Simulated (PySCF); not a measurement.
Someone meant to run PBE/def2-SVP in PySCF on PbS, singlet, at a GFN2-xTB geometry (such geometries of metal compounds can be far from the true shape) (core potentials on Pb).

Here is a job for PySCF.
```python
from pyscf import gto, scf, dft

mol = gto.Mole()
mol.atom = '''
    Pb   -0.00000000   -0.00000000   -0.37651416
    S     0.00000000    0.00000000    1.92963508
'''
mol.basis = '6-311g**'
mol.verbose = 3
mol.build()

mf = dft.RKS(mol)
mf.xc = 'pbe'
mf.kernel()
```

It wrote (shortened):

```
Traceback (most recent call last):
  File "site-packages/pyscf/gto/basis/__init__.py", line 718, in load
  File "site-packages/pyscf/gto/basis/parse_nwchem.py", line 102, in load
pyscf.lib.exceptions.BasisNotFoundError: Basis set not found for Pb

During handling of the above exception, another exception occurred:

Traceback (most recent call last):
  File "site-packages/pyscf/gto/basis/__init__.py", line 737, in load
  File "site-packages/basis_set_exchange/api.py", line 246, in get_basis
KeyError: 'Element pb (Z=82) not found in basis 6-311g** version 0'

During handling of the above exception, another exception occurred:

Traceback (most recent call last):
  File "input.py", line 10, in <module>
  File "site-packages/pyscf/gto/mole.py", line 2563, in build
  File "site-packages/pyscf/gto/mole.py", line 458, in format_basis
  File "site-packages/pyscf/gto/mole.py", line 493, in converter
  File "site-packages/pyscf/gto/mole.py", line 486, in load
  File "site-packages/pyscf/gto/basis/__init__.py", line 740, in load
pyscf.lib.exceptions.BasisNotFoundError: Basis set not found for Pb in 6-311g**
```

**Question.** Diagnose this run.

**Answer.** 6-311G** has no functions for one of the elements. The run stops with an error: `pyscf.lib.exceptions.BasisNotFoundError: Basis set not found for Pb in 6-311g**`. Mend: use a set that covers all elements, such as def2-SVP.
```diff
 '''
-mol.basis = '6-311g**'
+mol.basis = 'def2-svp'
+mol.ecp = {'Pb': 'def2-svp'}
 mol.build()
```
The mended run converges to -590.84040 Eh.
